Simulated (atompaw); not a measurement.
LDA (PW92) PAW (atompaw) dataset for S (Z = 16), non-relativistic all-electron reference.

| Item | Value |
| --- | --- |
| Element | S (Z = 16) |
| Generator | atompaw 4.2.0.5 |
| Type | PAW |
| Functional | LDA (PW92) |
| Relativity | non-relativistic |
| Frozen core | [Ne] |
| Valence charge | 6 |
| Reference configuration | 3s2 3p3 (charge +1) |
| Partial waves | 3s (bound): rc 1.75 bohr; 3s channel at 1 Ry: rc 1.50 bohr; 3p (bound): rc 1.75 bohr; 3p channel at -0.5 Ry: rc 1.75 bohr; 3d channel at 0.4 Ry: rc 1.75 bohr; 3d channel at 1.3 Ry: rc 1.75 bohr |
| Local potential | troulliermartins scheme with l = 3 at 0 Ry, radius 1.25 bohr |
| Core correction | smooth core density matched at 1.35 bohr |
| Augmentation charge | sinc compensation charge, radius 1.30 bohr; PAW radius 1.75 bohr; waves and projectors: custom rrkj gramschmidtortho |

All-electron outer shells of the reference configuration (LDA (PW92), non-relativistic, ld1.x):

```
shell  level (eV)  outermost node (bohr)  outermost maximum (bohr)
   3s      -27.51                   0.60                      1.39
   3p      -16.89                   0.58                      1.55
```

What the tests gave:

| Quantity | Value |
| --- | --- |
| Cutoffs needed | 18 Ry and 25 Ry (the cutoffs (Ry, on a coarse ladder) from which the occupation-weighted sum of valence levels, in a spherical-Bessel basis at the reference potential, stays within 10 and 1 mRy of its value at 400 Ry) |
| Ghost test | no extra level below or beside the all-electron valence levels (s, p, d, f tested) (spherical-Bessel basis up to 400 Ry, 20 bohr box) |
| Lowest eigenvalue of the overlap operator | 0.61 (s channel) |
| Overlap eigenvalues printed by atompaw (projector basis) | 0.000796, 0.181, 0.811, 1.82, 4.64, 4.2e+03 |
| Warning | the pseudo core plus compensation charge is negative at some radii, so no UPF file was written |
| Share of each valence orbital outside the PAW sphere | 3s 38 %, 3p 52 % |

Generation and tests took about 0.21 s on one core of a shared server CPU.
